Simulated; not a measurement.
Reactions of C₇H₁₆, SMILES `CCCC(C)(C)C`.

Program: an electronic-structure code. Geometries: PBE0-D4/def2-TZVP. ΔE: electronic, gas phase. CCSD(T)/CBS adds triple-zeta CCSD(T) − MP2 to the extrapolated MP2 energy (def2 sets, frozen cores). This one scheme is used for every species, atoms too. DFT in def2-TZVPP. Open shells (•) are unrestricted, without spin–orbit coupling. Spin–orbit coupling would lower the free atoms: a little for C. One conformer a species, not always the lowest.

| reaction | CCSD(T)/CBS(def2) (kcal/mol) |
| --- | --- |
| `CCCC(C)(C)C` → `CCC` + `C=C(C)C` | 22.7 |
| `CCCC(C)(C)C` → `CCC(CC)CC` | 3.4 |
| `CCCC(C)(C)C` → 7 C• + 16 H• | 2187.2 |
| `CCCC(C)(C)C` + `OCF` → `CCOCF` + `CC(C)(C)C` | 6.2 |
| `CCCC(C)(C)C` + H₂ → `CCCC(C)C` + CH₄ | -14.0 |
| `CCCC(C)(C)C` + H₂S → `CC(C)(C)CS` + `CC` | 1.4 |
| `CCCC(C)(C)C` → `CCCCC(C)C` | 1.7 |
| `CCCC(C)(C)C` + `CCO` → `CCCCCO` + `CC(C)C` | ? |
| `CCCC(C)(C)C` → `CCCC(C)C` + `[CH2]` (triplet) | ? |
| `CCCC(C)(C)C` + `O[SiH]([SiH3])Cl` → `CO[SiH]([SiH3])Cl` + `CCCC(C)C` | ? |

**Question.** Fill in the missing values. (Best estimate.)

**Answer.** Computed: `CCCC(C)(C)C` + `CCO` → `CCCCCO` + `CC(C)C`: +1.9 kcal/mol; `CCCC(C)(C)C` → `CCCC(C)C` + `[CH2]` (triplet): +106.3 kcal/mol; `CCCC(C)(C)C` + `O[SiH]([SiH3])Cl` → `CO[SiH]([SiH3])Cl` + `CCCC(C)C`: +14.7 kcal/mol.

Largest T1 diagnostic: 0.012, for `CO[SiH]([SiH3])Cl`.

Wall times of runs on species here (2 to 23 atoms): PBE0-D4/def2-TZVPP single point (20 runs), 0.05 to 15 s each on 2 to 4 threads, plus one NVIDIA H100 GPU for 7 of the runs; PBE0-D4/def2-TZVP vibrational analysis (13 runs), 0.15 s to 3.2 min each on 2 to 4 threads. They ran on various AMD EPYC, Arm Neoverse and Intel Xeon processors (where recorded). Some hosts and some GPUs were shared, and the program was a development build.
